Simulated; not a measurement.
Reaction (cleavage of the Al–Si bond): `C=C(F)[SiH2][AlH2]` + `SBS` → `[AlH2][S]BS` + `C=C(F)[SiH3]`

Calculated with an electronic-structure code (gas phase, PBE0-D4/def2-TZVP geometries, no zero-point term in ΔE). CCSD(T)/CBS adds triple-zeta CCSD(T) − MP2 to the extrapolated MP2 energy (def2 sets, frozen cores). Functionals use def2-TZVPP. B3LYP here is the variant with VWN-RPA as its local correlation; programs differ in this. Each species was taken in one conformer, which may not be the lowest.

`C=C(F)[SiH2][AlH2]`:

Cartesian coordinates in Å:
```
C 0.062 -0.995 -1.605
C 0.873 -0.088 -1.080
F 1.992 0.251 -1.764
Si 0.656 0.819 0.558
Al -1.403 0.124 1.706
H -0.839 -1.284 -1.079
H 0.278 -1.461 -2.560
H 1.867 0.555 1.389
H 0.661 2.283 0.272
H -2.359 -0.967 1.056
H -1.788 0.763 3.106
```

`SBS`:

Cartesian coordinates in Å:
```
S -0.694 -1.656 -0.299
B 0.368 -0.235 -0.115
S -0.252 1.368 0.375
H -1.868 -1.083 0.024
H 1.523 -0.411 -0.337
H 0.923 2.017 0.353
```

`[AlH2][S]BS`:

```xyz
8

Al   -0.785    1.428   -0.542
S     0.503    0.878    1.141
B     0.926   -0.874    0.996
S     0.477   -2.099   -0.215
H    -1.209    0.375   -1.645
H    -1.252    2.934   -0.569
H     1.633   -1.294    1.861
H    -0.293   -1.350   -1.028
```

`C=C(F)[SiH3]`:

```xyz
9

C     1.303    0.856   -0.228
C     0.149    0.313   -0.581
F    -0.319    0.521   -1.834
Si   -0.962   -0.756    0.489
H     1.880    1.462   -0.918
H     1.688    0.696    0.770
H    -0.314   -0.887    1.817
H    -2.295   -0.115    0.625
H    -1.130   -2.091   -0.139
```

CCSD(T)/CBS gives -1.07 eV.

(1) Another level gave -1.05 eV. Which?
A. MP2/def2-TZVPP
B. B3LYP-D4/def2-TZVPP
C. PBE-D4/def2-TZVPP
D. HF/def2-TZVPP

Largest T1 diagnostic among the species: 0.014.

Results:

(1) B. B3LYP-D4 -1.05, HF/def2-TZVPP -1.11, PBE-D4 -0.93, MP2/def2-TZVPP -1.16 eV.

From PBE to PBE0 (25 % exact exchange), in def2-TZVPP and without D4, ΔE moves by −0.04 eV.

CCSD(T)/CBS has its own doubt, a few kJ/mol and more with outer-core shells, so smaller differences from it don't rank the levels.

Wall times of runs on species here (6 to 11 atoms): PBE0-D4/def2-TZVPP single point (4 runs), 2.2 to 4.4 s each on 2 to 4 threads; PBE-D4/def2-TZVPP single point (4 runs), 2.2 to 7.5 s each on 2 to 4 threads; B3LYP-D4/def2-TZVPP single point (4 runs), 3.5 to 7 s each on 2 to 4 threads; PBE0-D4/def2-TZVP relaxation (4 runs), 17 s to 2.4 min each on 2 to 4 threads; CCSD(T)/def2-TZVPP single point (4 runs), 14 s to 2.1 min each on 2 to 4 threads; PBE0-D4/def2-TZVP vibrational analysis (3 runs), 46 s to 2.4 min each on 2 threads. They ran on Arm Neoverse V1 or Arm Neoverse V2 (where recorded). Some hosts were shared, so the times are rough. The program was a development build.
